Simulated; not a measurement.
Results of a calculation; reference values are marked as such.
Question: The moscovium ion Mc11+ is in [Rn] 5f14 6d4. Code: a radial shooting solver on a logarithmic mesh with Libxc functionals. Model: non-relativistic Kohn-Sham, PBE, spin-polarised, spherical densities, point nucleus. Open shells are filled with parallel spins first. One electron is removed from 6p, 6d, 6s, 5f in turn, with full relaxation. Which removal costs least, and what does each cost?

Answer: 6d 184.17 eV; 6p 234.39 eV; 6s 266.15 eV; 5f 316.73 eV. The 6d electron leaves first.

Timing: 5 timed runs behind this took 0.25 s of wall time each, on one thread (processor not recorded).
